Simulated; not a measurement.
Polarisability of the radon ion Rn8+, [Xe] 4f14 5d10, at imaginary frequency. Method: non-relativistic Kohn-Sham, LDA (Slater exchange, VWN5 correlation), spin-polarised, spherical densities, point nucleus; relativity is left out, which matters for an element this heavy; computed with a radial shooting solver on a logarithmic mesh with Libxc functionals. Response by self-consistent Sternheimer equations with the Hartree and adiabatic LDA kernel.

w (hartree)  alpha1(iw) (bohr^3)  alpha2(iw) (bohr^5)
0.00266                    1.434                2.005
0.0143                     1.434                2.005
0.0360                     1.433                2.004
0.0697                     1.433                2.003
0.118                      1.432                2.001
0.186                      1.429                1.996
0.280                      1.422                1.985
0.413                      1.409                1.964
0.605                      1.382                1.921
0.892                      1.327                1.837
1.35                       1.215                1.683
2.12                       1.002                1.420
3.59                      0.6647                1.018
6.94                      0.3034               0.5082
17.5                     0.08263               0.1207

Static values: alpha1 = 1.434 bohr^3 (0.2124 angstrom^3; uncoupled 2.174), alpha2 = 2.005 bohr^5, alpha3 = 4.432 bohr^7. C6 = 5.252, C8 = 37.94, triple-dipole C9 = 5.442 atomic units. One-pole (London) frequency 4 C6 / (3 alpha1^2) = 3.407 hartree, against 5.471 for minus the highest occupied eigenvalue. The dipole shielding factor is 0.907, as the force sum rule N/Z = 0.907 demands.

The run behind this took 1.4 s (wall time) on one thread (processor not recorded).
